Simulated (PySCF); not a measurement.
## Np⁸⁵⁺: ionisation energy

Np⁸⁵⁺ [He] 2s2 2p4 [2p1/2^2 2p3/2^2, M_J = 2] → Np⁸⁶⁺ [He] 2s2 2p3 [2p1/2^2 2p3/2^1, M_J = 3/2], as a difference of total energies. Computed with PySCF 2.14 in an uncontracted even-tempered set (16 s from 84 bohr⁻², ratio 2.4; 14 p from 110 bohr⁻², ratio 2.4; 5 d from 360 bohr⁻², ratio 2.6; 4 f from 540 bohr⁻², ratio 2.6), with the two-component X2C-1e Hamiltonian. Correlated levels: nothing frozen; the 26 highest virtual spinors dropped. "Screened" scales the spin-orbit matrix elements by Boettger's factors to mimic the two-electron term; Breit and QED terms are absent.

| method | ionisation energy (eV) |
| --- | --- |
| GHF (spin-free) | 27851.2 |
| GMP2 (spin-free) | 27853.2 |
| GHF (screened spin-orbit) | 26802.0 |
| GMP2 (screened spin-orbit) | 26802.7 |

For this ion Breit and QED terms and the two-electron picture change, all absent here, outweigh the correlation shift from GHF to GMP2.

The spin-free rows relax to the high-spin LS determinant and lack the spin-orbit shift.

The labels give the starting determinants; with spin-orbit coupling the two ends relaxed to ⟨J²⟩ = 6.00, ⟨L²⟩ = 3.36, ⟨S²⟩ = 1.39 and ⟨J²⟩ = 3.75, ⟨L²⟩ = 2.66, ⟨S²⟩ = 1.46.

For comparison: 26770 ± 220 eV (theoretical estimate listed by NIST; NIST Atomic Spectra Database, ionization energies).
